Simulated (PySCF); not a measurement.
## A survey of ¹⁷O NMR shifts

Rapidly exchanging positions averaged, non-relativistic Hamiltonian, no solvent model, a single conformation. Geometry: GFN2-xTB; GIAO PBE0/pcSseg-1 shieldings; PySCF 2.14.

Shieldings were converted by a linear fit to measured shifts: ¹⁷O (scatter 10.7 ppm rms, 12.2 ppm with the 3 outliers that the fit left out vs liquid water, solution or neat liquid). Occasional misses reach two or three times the rms, and more in compound classes unlike the fitted ones.

**Question.** Give the ¹⁷O shifts of `CO[Si](F)(OC)[SiH2][SiH3]`, `C[C@@H](F)[SiH](O[SiH3])O[SiH3]`, `CC(C)(C)O[SiH2]C#N`, `C[C@H](F)[SiH2]O[SiH2]O[SiH3]`, `C[Si@]1(P)CC[SiH2]O1`, `C=C(C(N)=O)[Si@@H](O)[SiH2]NC`, `C#CC#CC(N)=O`.

**Answer.** 
```json
{"compound": "CO[Si](F)(OC)[SiH2][SiH3]", "environment": "oxygen bonded to C, Si (×2)", "δ (ppm)": "4.8"}
{"compound": "[CH3:1][C@@H:2]([F:3])[SiH:4]([O:5][SiH3:6])[O:7][SiH3:8]", "environment": "O5: oxygen bonded to 2 Si", "δ (ppm)": "2.1"}
{"compound": "[CH3:1][C@@H:2]([F:3])[SiH:4]([O:5][SiH3:6])[O:7][SiH3:8]", "environment": "O7: oxygen bonded to 2 Si", "δ (ppm)": "-1.1"}
{"compound": "CC(C)(C)O[SiH2]C#N", "environment": "oxygen bonded to C, Si", "δ (ppm)": "26.1"}
{"compound": "[CH3:1][C@H:2]([F:3])[SiH2:4][O:5][SiH2:6][O:7][SiH3:8]", "environment": "O5: oxygen bonded to 2 Si", "δ (ppm)": "8.4"}
{"compound": "[CH3:1][C@H:2]([F:3])[SiH2:4][O:5][SiH2:6][O:7][SiH3:8]", "environment": "O7: oxygen bonded to 2 Si", "δ (ppm)": "0.2"}
{"compound": "C[Si@]1(P)CC[SiH2]O1", "environment": "oxygen bonded to 2 Si, in a 5-membered ring", "δ (ppm)": "13.3"}
{"compound": "[CH2:1]=[C:2]([C:3]([NH2:4])=[O:5])[Si@@H:6]([OH:7])[SiH2:8][NH:9][CH3:10]", "environment": "O5: amide-type carbonyl oxygen", "δ (ppm)": "323.2"}
{"compound": "[CH2:1]=[C:2]([C:3]([NH2:4])=[O:5])[Si@@H:6]([OH:7])[SiH2:8][NH:9][CH3:10]", "environment": "O7: oxygen bonded to Si, H", "δ (ppm)": "-12.8"}
{"compound": "C#CC#CC(N)=O", "environment": "amide-type carbonyl oxygen", "δ (ppm)": "367.5"}
```

In solution the two oxygens of a carboxylic acid give one averaged line by proton exchange, and hydrogen bonding shields acid and N–H amide carbonyl oxygens by tens of ppm; neither is in these numbers.

Time and hardware: 7 timed runs behind this (PBE0/pcSseg-1 NMR shielding; inputs of 10 to 22 atoms) needed 14 s to 2 min of wall time each (median 72 s), on one thread of various Arm Neoverse processors (where recorded). Some hosts were shared, so the times are rough.
